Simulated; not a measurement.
Candidate structures and what became of them. [diboron tetrachloride]+. Multiplicity 2 throughout.

Start A:

```xyz
6

Cl    -1.6918    -1.4146     0.5917
B     -0.8444    -0.0764    -0.0781
Cl    -1.7872     1.0958    -0.9119
B      0.8472     0.0767     0.0770
Cl     1.9207    -0.5831    -1.0911
Cl     1.5554     0.9015     1.4126
```
Charge +1, spin multiplicity 2.

Level of theory: PBE0/def2-TZVP, unrestricted as run.

|  | start | first stationary point | final structure | point group; torsions Cl1-B2-B4-Cl5 (°) | ΔE (kcal/mol) |
|---|---|---|---|---|---|
| A | torsions set: Cl1-B2-B4-Cl5 = 90 deg | minimum | same bonds | D2d; 90 | 0.0 |
| B | torsions set: Cl1-B2-B4-Cl5 = 0 deg | minimum | same bonds | D2d; 90 | 0.0 |
| C | torsions set: Cl1-B2-B4-Cl5 = 180 deg | minimum | same bonds | D2d; -90 | 0.0 |
| D | torsions set: Cl1-B2-B4-Cl5 = 60 deg | minimum | same bonds | D2d; 90 | 0.0 |
| E | torsions set: Cl1-B2-B4-Cl5 = -60 deg | minimum | same bonds | D2d; -90 | 0.0 |
| F | reference geometry (rough parent molecule geometry) | minimum | same bonds | D2d; 90 | 0.0 |
| G | flat 2D drawing taken as the geometry | first-order saddle (D2h; mode on Cl) | same bonds | D2d; 90 | 0.0 |

A symmetric start tends to keep its symmetry and may stop on a saddle point; such points were followed down their imaginary modes. ΔE is the electronic energy of the final structure above the lowest one found. Bonds are judged by distance (1.2 times the sum of covalent radii, 1.32 for bridging hydrogen, 1.5 where pieces are held stiffly; atoms across a flat four-ring of two O, N, S or halogen bridges, and doubly bridged s-block atoms, are not joined). A few starts can't show that the lowest structure is among them.
